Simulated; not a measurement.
A nudged elastic band was laid between two geometries of ClGaH2O2 + H4Si (11 atoms, charge 0, multiplicity 1).

These are results of RKS PBE-D4/def2-SVP, not measurements.

| Item | Value |
| --- | --- |
| movable images | 5 |
| climbing image | yes |
| spring | 5.0 eV/Å² |
| optimiser | quadratic models (default) |
| start path | through a guess of the saddle point |
| force threshold | 0.05 eV/Å |
| iteration limit | 60 |
| end points | relaxed |

Image 0:

```xyz
11
Properties=species:S:1:pos:R:3
Ga 0.114 -0.378 0.087
Cl -0.277 -1.644 1.804
O 1.679 -0.447 -0.783
H 2.312 -1.017 -0.307
O -1.227 0.519 -0.719
H -2.075 0.363 -0.264
Si -0.051 2.744 0.999
H 0.677 3.704 1.900
H 0.154 3.115 -0.435
H -1.496 2.679 1.392
H 0.586 1.384 1.276
```

Image 6:

```xyz
11
Properties=species:S:1:pos:R:3
Ga -0.301 0.630 0.615
Cl -0.514 -0.866 2.232
O 1.634 -0.025 -0.052
H 1.090 -0.432 -0.791
O -0.748 -0.136 -1.017
H -1.411 -0.847 -0.938
Si -0.295 2.985 1.020
H 0.828 3.354 1.952
H -0.127 3.741 -0.271
H -1.594 3.398 1.656
H 1.835 -0.778 0.543
```

Task: What changes between the two ends?

Result: Bonds broken: Si7–H11. Bonds formed: Ga1–Si7, O3–H11. ClGaH2O2 + H4Si becomes ClGaH6O2Si.

Task: What energy profile does the band end with?

Result: The forces met the threshold. The highest image is number 2 of 0 to 6, 33.7 kcal/mol above the first end and 47.2 kcal/mol above the last; the last end lies 13.5 kcal/mol below the first. Neighbouring images differ by up to 1.3 eV, so the band resolves the path poorly. A vibrational analysis at the climbing image gives one clearly imaginary mode, 697i cm⁻¹: a first-order saddle point. The orbitals stay closed-shell, which can raise the energy where a bond breaks towards radicals; this wasn't checked here.

```json
{"image": "0", "path coordinate (Å)": "0.00", "energy (kcal/mol)": "0.0", "Si7–H11 (Å)": "1.53", "Ga1–Si7 (Å)": "3.26", "O3–H11 (Å)": "2.96"}
{"image": "1", "path coordinate (Å)": "1.51", "energy (kcal/mol)": "2.6", "Si7–H11 (Å)": "1.52", "Ga1–Si7 (Å)": "3.22", "O3–H11 (Å)": "2.93"}
{"image": "2", "path coordinate (Å)": "3.03", "energy (kcal/mol)": "33.7", "Si7–H11 (Å)": "1.91", "Ga1–Si7 (Å)": "2.58", "O3–H11 (Å)": "3.07"}
{"image": "3", "path coordinate (Å)": "4.48", "energy (kcal/mol)": "18.3", "Si7–H11 (Å)": "2.88", "Ga1–Si7 (Å)": "2.40", "O3–H11 (Å)": "3.68"}
{"image": "4", "path coordinate (Å)": "5.94", "energy (kcal/mol)": "15.1", "Si7–H11 (Å)": "3.42", "Ga1–Si7 (Å)": "2.39", "O3–H11 (Å)": "2.28"}
{"image": "5", "path coordinate (Å)": "7.40", "energy (kcal/mol)": "-9.7", "Si7–H11 (Å)": "3.87", "Ga1–Si7 (Å)": "2.38", "O3–H11 (Å)": "1.01"}
{"image": "6", "path coordinate (Å)": "8.86", "energy (kcal/mol)": "-13.5", "Si7–H11 (Å)": "4.35", "Ga1–Si7 (Å)": "2.39", "O3–H11 (Å)": "0.98"}
```

Task: What is the geometry of the highest image?

Result: 
```xyz
11
Properties=species:S:1:pos:R:3
Ga 0.105 0.235 0.022
Cl -0.163 -0.583 2.342
O 1.788 -0.032 -0.557
H 1.826 -0.820 -1.132
O -1.317 -0.295 -0.954
H -2.110 -0.436 -0.405
Si 0.055 2.639 0.948
H 0.846 3.069 2.154
H 0.720 3.196 -0.283
H -1.356 3.143 1.052
H 0.001 0.907 1.761
```

Run time: 2.6 min on 4 threads of Intel(R) Xeon(R) Platinum 8259CL CPU @ 2.50GHz (Skylake/Cascade Lake) (shared host), peak memory 0.22 GiB.
